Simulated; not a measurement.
Reactions of `N[CH2][ZnH]`.

Gas-phase electronic energies from the program, PBE0-D4/def2-TZVP geometries. CBS: MP2 limit from def2 TZ/QZ plus the TZ coupled-cluster correction, frozen cores. This one scheme is used for every species, atoms too. Functionals use def2-TZVPP. Open shells (•) are unrestricted, without spin–orbit coupling. Spin–orbit coupling would lower the free atoms: a little for C. def2 core potentials past Kr. Bonds to Ga, Sb, Zn are less sure, by a few kJ/mol each and by 10 to 20 or more in all where they break to atoms, as the def2 sets lack core-valence functions. Scalar relativity is left out up to krypton. Each species was taken in one conformer, which may not be the lowest.

```json
{"reaction": "`N[CH2][ZnH]` + `BC` → `BC[CH2][ZnH]` + NH₃", "ωB97X-V (eV)": "-0.38"}
{"reaction": "`N[CH2][ZnH]` → C• + 5 H• + N• + Zn (atom)", "ωB97X-V (eV)": "24.74"}
{"reaction": "`N[CH2][ZnH]` + `B[S][GaH][Cl]` → `B[S][Zn][CH2]N` + `[Cl][GaH2]`", "ωB97X-V (eV)": "-0.08"}
{"reaction": "`N[CH2][ZnH]` + `[SH][GaH2]` → `[ZnH][S][GaH2]` + CH₃NH₂", "ωB97X-V (eV)": "-1.48"}
{"reaction": "`N[CH2][ZnH]` + `CC(C)F` → `[F][ZnH]` + `CC(C)CN`", "ωB97X-V (eV)": "-1.57"}
{"reaction": "`N[CH2][ZnH]` → `[CH3][Zn][NH2]`", "ωB97X-V (eV)": "-1.24"}
{"reaction": "`N[CH2][ZnH]` + `[OH][SbH2]` → `NC[O][SbH2]` + `[ZnH2]`", "ωB97X-V (eV)": "0.05"}
{"reaction": "`N[CH2][ZnH]` + `N#CO` → `N#COCN` + `[ZnH2]`", "ωB97X-V (eV)": "-0.13"}
{"reaction": "`N[CH2][ZnH]` + `BC[SiH3]` → `B[CH]([SiH3])[ZnH]` + CH₃NH₂", "ωB97X-V (eV)": "-0.67"}
{"reaction": "`N[CH2][ZnH]` + `CN[SiH2]CCl` → `Cl[CH2][ZnH]` + `CN[SiH2]CN`", "ωB97X-V (eV)": "-0.09"}
```

(1) Give the CCSD(T)/CBS values in the same order. (An estimate is asked.)

Largest T1 diagnostic: 0.018, for `[F][ZnH]`.

Results:

(1) The program gave: -0.44, 24.50, -0.11, -1.54, -1.67, -1.36, 0.16, 0.01, -0.73, -0.08 eV.

Wall times of runs on species here (3 to 16 atoms): PBE0-D4/def2-TZVPP single point (24 runs), 0.46 to 5.5 s each on 2 to 4 threads, plus one NVIDIA H100 GPU for one of the runs; CCSD(T)/def2-TZVPP single point (15 runs), 1.4 s to 20 min each on 2 to 4 threads. They ran on various AMD EPYC, Arm Neoverse and Intel Xeon processors (where recorded). Some hosts and some GPUs were shared, and the program was a development build.
